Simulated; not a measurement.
Several starts with the same atoms were relaxed. B(O)H. Multiplicity 1 throughout.

Level of theory: frozen-core CCSD(T)/def2-TZVP, restricted.

```csv
,start,first stationary point,final structure,point group,ΔE (kcal/mol)
A,bent 120,minimum,"same bonds, linear",C∞v,0.0
B,linear,minimum,"same bonds, linear",C∞v,0.0
C,bent 150,minimum,"same bonds, linear",C∞v,0.0
D,bent 90,minimum,"same bonds, linear",C∞v,0.0
```

ΔE is the electronic energy of the final structure above the lowest one found. Bonds are judged by distance (1.2 times the sum of covalent radii, 1.32 for bridging hydrogen, 1.5 where pieces are held stiffly; atoms across a flat four-ring of two O, N, S or halogen bridges, and doubly bridged s-block atoms, are not joined). A few starts can't show that the lowest structure is among them.
